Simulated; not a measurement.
A nudged elastic band was laid between two geometries of CH4AlFS (8 atoms, charge 0, multiplicity 1).

These are results of RKS B3LYP-D4/STO-3G, not measurements.

```
movable images  : 7
climbing image  : yes
spring          : 5.0 eV/Å²
optimiser       : quadratic models (default)
start path      : IDPP
force threshold : 0.03 eV/Å
iteration limit : 60
end points      : relaxed
```

Image 0:

```xyz
8
Properties=species:S:1:pos:R:3
F 0.861 -0.110 0.584
C 0.156 1.167 0.288
S -1.292 0.660 -0.680
Al -0.265 -1.257 -0.396
H 0.908 1.803 -0.239
H -0.052 1.634 1.282
H 0.604 -1.748 -1.514
H -0.828 -2.205 0.619
```

Image 8:

```xyz
8
Properties=species:S:1:pos:R:3
F 1.351 0.376 1.187
C 0.341 1.148 0.573
S 0.020 0.642 -1.177
Al -0.444 -1.389 -0.854
H 0.645 2.223 0.558
H -0.593 1.080 1.188
H -0.687 -2.219 -2.077
H -0.541 -1.919 0.545
```

(1) What changes between the two ends?

(2) Give the energies along the band, and the barrier.

(3) What is the geometry of the highest image?

(4) What are the harmonic wavenumbers there?

The band took 8 iterations and roughly 70 core-seconds.

Answers

(1) Bonds broken: F1–Al4. The dihedral C2–S3–Al4–H8 goes from 104 to 5°.

(2) The run converged. The highest image is number 6 of 0 to 8, 21.3 kcal/mol above the first end and 0.6 kcal/mol above the last; the last end lies 20.7 kcal/mol above the first. A vibrational analysis at the climbing image gives one clearly imaginary mode, 153i cm⁻¹: a first-order saddle point. The orbitals stay closed-shell, which can raise the energy where a bond breaks towards radicals; this wasn't checked here. Limits of this set-up: minimal basis.

```
image  path coordinate (Å)  energy (kcal/mol)  F1–Al4 (Å)  dihedral C2–S3–Al4–H8 (°)
    0                 0.00                0.0        1.88                        104
    1                 0.42                0.0        1.88                         94
    2                 0.84                0.3        1.89                         83
    3                 1.26                2.4        1.91                         70
    4                 1.69                8.9        2.02                         57
    5                 2.11               18.2        2.33                         41
    6                 2.53               21.3        2.76                         24
    7                 2.87               20.9        3.02                         13
    8                 3.20               20.7        3.24                          5
```

(3) 
```xyz
8
Properties=species:S:1:pos:R:3
F 1.190 0.158 0.945
C 0.273 1.156 0.521
S -0.343 0.732 -1.163
Al -0.367 -1.349 -0.768
H 0.777 2.152 0.492
H -0.559 1.226 1.267
H -0.394 -2.241 -1.973
H -0.485 -1.890 0.624
```

(4) 153i, 134, 300, 399, 597, 619, 680, 820, 961, 1008, 1159, 1277, 1434, 1664, 2478, 2528, 3199, 3303 cm⁻¹.

Run time: 74 s on 1 thread of Arm Neoverse V2, on a shared host, peak memory 0.094 GiB.
